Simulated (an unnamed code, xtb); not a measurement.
One start relaxed at several levels (xtb for GFN2-xTB, else the unnamed code in def2-TZVP; correlated levels with the program's default frozen cores; the unnamed code runs restricted): C3H5Cl (intended: SMILES C=C(C)Cl), every atom displaced at random, sigma 0.10 A.

```xyz
9

C      0.3879     1.1191    -0.6463
C     -0.3846     0.2693    -0.3539
C      0.0658    -0.8821     0.7234
Cl    -2.0377     0.0108    -0.8312
H      0.1231     1.6264    -1.4334
H      1.3431     0.9928    -0.4163
H     -0.4567    -0.5694     1.5575
H      1.0379    -0.6693     1.1557
H     -0.0788    -1.8977     0.2446
```
Charge 0, spin multiplicity 1.

MP2 started from a stationary point reached with PBE0-D3(BJ)/def2-TZVP. Bonds are judged by distance (1.2 times the sum of covalent radii, 1.32 for bridging hydrogen, 1.5 where pieces are held stiffly; atoms across a flat four-ring of two O, N, S or halogen bridges, and doubly bridged s-block atoms, are not joined).

```json
[
 {"level": "GFN2-xTB", "first stationary point": "minimum", "lowering from it (kcal/mol)": "0.0", "final structure": "same bonds", "point group": "Cs", "C–C bonds (Å)": "1.320 to 1.490", "C–Cl bonds (Å)": "1.739", "C–H bonds (Å)": "1.075 to 1.089", "lowest mode (cm⁻¹)": "143", "rough cost (core-s, shared machine)": "-"},
 {"level": "PBE0-D3(BJ)", "first stationary point": "minimum", "lowering from it (kcal/mol)": "0.0", "final structure": "same bonds", "point group": "Cs", "C–C bonds (Å)": "1.323 to 1.486", "C–Cl bonds (Å)": "1.739", "C–H bonds (Å)": "1.081 to 1.093", "lowest mode (cm⁻¹)": "210", "rough cost (core-s, shared machine)": "200"},
 {"level": "MP2", "first stationary point": "minimum", "lowering from it (kcal/mol)": "0.0", "final structure": "same bonds", "point group": "Cs", "C–C bonds (Å)": "1.333 to 1.491", "C–Cl bonds (Å)": "1.740", "C–H bonds (Å)": "1.081 to 1.092", "lowest mode (cm⁻¹)": "214", "rough cost (core-s, shared machine)": "500 (from a pre-relaxed start)"}
]
```
